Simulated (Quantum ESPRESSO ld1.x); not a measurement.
These are the eigenvalues of the occupied orbitals of an atom or ion with whole-number occupations (eV). Method: Dirac Kohn-Sham, relativistic LDA (MacDonald-Vosko exchange, VWN5 correlation), spin-unpolarised, spherical densities, point nucleus; computed with ld1.x of Quantum ESPRESSO 7.5.

| orbital | eigenvalue |
|---|---|
| 1s1/2 | -114934 |
| 2s1/2 | -21492.1 |
| 2p1/2 | -20727.1 |
| 2p3/2 | -16957.5 |
| 3s1/2 | -5435.38 |
| 3p1/2 | -5088.01 |
| 3p3/2 | -4218.24 |
| 3d3/2 | -3669.69 |
| 3d5/2 | -3492.14 |
| 4s1/2 | -1390.69 |
| 4p1/2 | -1234.18 |
| 4p3/2 | -1007.01 |
| 4d3/2 | -757.770 |
| 4d5/2 | -715.761 |
| 4f5/2 | -386.578 |
| 4f7/2 | -375.585 |
| 5s1/2 | -316.066 |
| 5p1/2 | -255.204 |
| 5p3/2 | -201.170 |
| 5d3/2 | -112.293 |
| 5d5/2 | -104.281 |
| 6s1/2 | -57.8626 |
| 6p1/2 | -40.5785 |
| 6p3/2 | -32.0532 |
| 5f5/2 | -14.0257 |
| 5f7/2 | -13.2458 |

Which element is it, and in what charge state? The configuration may be excited. Open shells, if any, are shared by 2j + 1.

Answer. Z = 92, uranium, charge +2: U2+ in [Rn] 5f4. The list shows which subshells hold electrons but not how many an open one holds; the 1s level, -4223.8 hartree, gives Z - s = 91.9 by -(Z - s)^2/2, which with screening and relativity narrows Z to a few neighbours, and the depths of the outer levels then fix element, charge and occupations together.

Run time: the run behind this needed 1.4 s on one thread (processor not recorded).
